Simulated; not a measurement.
`C=[CH][AlH][Cl]` + CH₃OH → `C[O][AlH][Cl]` + `C=C`  (ligand exchange at the Al–C bond)

Program: an electronic-structure code. Geometries: PBE0-D4/def2-TZVP. ΔE: electronic, gas phase. CBS: MP2 limit from def2 TZ/QZ plus the TZ coupled-cluster correction, frozen cores. This one scheme is used for every species. Functionals use def2-TZVPP. Each species was taken in one conformer, which may not be the lowest.

CCSD(T)/CBS gives -1.34 eV.

Problem. Another level gave -1.36 eV. Which?
A. HF/def2-TZVPP
B. PBE-QIDH/def2-TZVPP
C. r2SCAN/def2-TZVPP
D. revPBE-D4/def2-TZVPP

Solution. C. r2SCAN -1.36, revPBE-D4 -1.24, HF/def2-TZVPP -1.44, PBE-QIDH -1.32 eV.

Largest T1 diagnostic among the species: 0.011.

In def2-TZVPP, CCSD(T) changes the Hartree–Fock value by +0.09 eV (the triples alone add +0.02 eV) and MP2 changes it by +0.07 eV. At CCSD(T), def2-SVP lies −0.05 eV from the extrapolated value and def2-TZVPP −0.01 eV. Leaving LDA and LC-ωPBE aside and taking each functional with its dispersion term where it has one, the values, not all of them listed here, spread over 0.18 eV, from CAM-B3LYP-D4 to revPBE-D4. LDA lies −0.03 eV from PBE without D4.

CCSD(T)/CBS has its own doubt, a few kJ/mol and more with outer-core shells, so smaller differences from it don't rank the levels.

Wall-clock times of runs on species here (6 to 8 atoms): LC-wPBE/def2-TZVPP single point, 0.65 s; PBE0-D4/def2-TZVP vibrational analysis (4 runs), 12 s to 2.1 min each. They ran on 2 threads of AMD EPYC 7R13 (where recorded). Some hosts were shared, so the times are rough. The program was a development build.
